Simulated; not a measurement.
One geometry of WO2(CH3)2 (C2H6O2W), several levels of theory.

```yaml
crystal:
  periodic: [false, false, false]
  atoms:
    - {symbol: W, position_ang: [0.645946, 0.001903, 0.448241]}
    - {symbol: O, position_ang: [0.655036, -0.003174, 2.150669]}
    - {symbol: O, position_ang: [2.243835, 0.012853, -0.139200]}
    - {symbol: C, position_ang: [-0.316990, 1.757298, -0.209227]}
    - {symbol: H, position_ang: [0.179467, 2.669007, 0.160436]}
    - {symbol: H, position_ang: [-1.359749, 1.764503, 0.155036]}
    - {symbol: H, position_ang: [-0.316079, 1.791053, -1.313014]}
    - {symbol: C, position_ang: [-0.299580, -1.759376, -0.218589]}
    - {symbol: H, position_ang: [-0.325421, -1.768774, -1.322912]}
    - {symbol: H, position_ang: [-1.332317, -1.797543, 0.170696]}
    - {symbol: H, position_ang: [0.225852, -2.667759, 0.117864]}
basis:
  gaussian: {orbitals: def2-TZVP, initial_orbitals: start.molden}
hamiltonian: {xc: {name: LC-wPBE}}
scf: {omitted_lower_state_checks: [starts]}
output: {orbitals: {seedname: orbitals}}
```

The file start.molden holds the orbitals of an earlier run on this structure, at another level or in another basis.

```sh
$ dft run in.yaml --threads 4 --pin off --events-out ev --progress --plain --max-ram 3916MiB
```

Shortened log:

```
Functional definition: LC-wPBE
1250 factors; their error is unknown
413 factors; integrals over basis functions are off by at most 1.3e-5 eV
mean field evaluation 1: about -8093.7501 eV, gradient 9.1e0 eV
mean field evaluation 2: about -8093.9141 eV, gradient 2.1e-1 eV
mean field evaluation 4: about -8093.8855 eV, gradient 8.1e-4 eV
mean field -8093.88548152 eV, -297.4448052131 hartree, gradient 2.3e-5 eV, S^2 0.000000; 0 other end points of the search recorded, 0 dependent functions left out
reference -8093.88548152 eV, -297.4448052134 hartree; 24, 24 occupied and 176, 176 virtual orbitals, 1250 factors
Total energy: -8093.88548152 eV, -297.4448052134 hartree
Checks for a lower state left out: starts
```

Hardware: 4 threads of Intel Xeon 6975P-C on a shared host. Wall time 1.3 s.

The first input with `hamiltonian: {xc: r2scan, dispersion: d4}` (abridged; 1.6 s):

```
Functional definition: r2SCAN
mean field -8095.57660644 eV, -297.5069529077 hartree, gradient 2.5e-5 eV, S^2 0.000000
Total energy: -8095.63370911 eV, -297.5090513921 hartree
Checks for a lower state left out: starts
```

The first input with `hamiltonian: {xc: {name: LC-wPBE, parameters: {omega: 0.15/bohr}}}` (abridged; 1.2 s):

```
Functional definition: LC-wPBE
mean field -8093.41455873 eV, -297.4274991198 hartree, gradient 7.8e-6 eV, S^2 0.000000
Total energy: -8093.41455878 eV, -297.4274991219 hartree
Checks for a lower state left out: starts
```

As the first input, with `hamiltonian: {xc: {name: LC-wPBE, parameters: {omega: 0.2/bohr}}}` (abridged; 1.2 s):

```
Functional definition: LC-wPBE
mean field -8093.66578401 eV, -297.4367314788 hartree, gradient 7.4e-6 eV, S^2 0.000000
Total energy: -8093.66578405 eV, -297.4367314800 hartree
Checks for a lower state left out: starts
```

First input, but with `gaussian: {orbitals: def2-TZVPD, initial_orbitals: start.molden}`, `hamiltonian: {xc: r2scan, dispersion: d4}` (abridged; 2.4 s):

```
Functional definition: r2SCAN
mean field -8095.62405881 eV, -297.5086967501 hartree, gradient 1.3e-5 eV, S^2 0.000000
Total energy: -8095.68116913 eV, -297.5107955158 hartree
Checks for a lower state left out: starts
```

First input, but with `hamiltonian: {xc: {name: CAM-B3LYP}, dispersion: d4}` (abridged; 1.6 s):

```
Functional definition: CAM-B3LYP
mean field -8093.35868520 eV, -297.4254458056 hartree, gradient 1.3e-5 eV, S^2 0.000000
Total energy: -8093.56270972 eV, -297.4329435683 hartree
Checks for a lower state left out: starts
```

The first input with `gaussian: {orbitals: def2-SVP, initial_orbitals: start.molden}`, `hamiltonian: {xc: pbe0, dispersion: d4}` (abridged; 0.75 s):

```
Functional definition: PBE0
mean field -8082.19471830 eV, -297.0151775890 hartree, gradient 6.6e-5 eV, S^2 0.000000
Total energy: -8082.39328353 eV, -297.0224747268 hartree
Checks for a lower state left out: starts
```

Geometry: PBE0-D4/def2-SVP.

In the def2 sets W takes a core potential; there is no spin–orbit coupling. LC-ωPBE has ω = 0.4 bohr⁻¹.
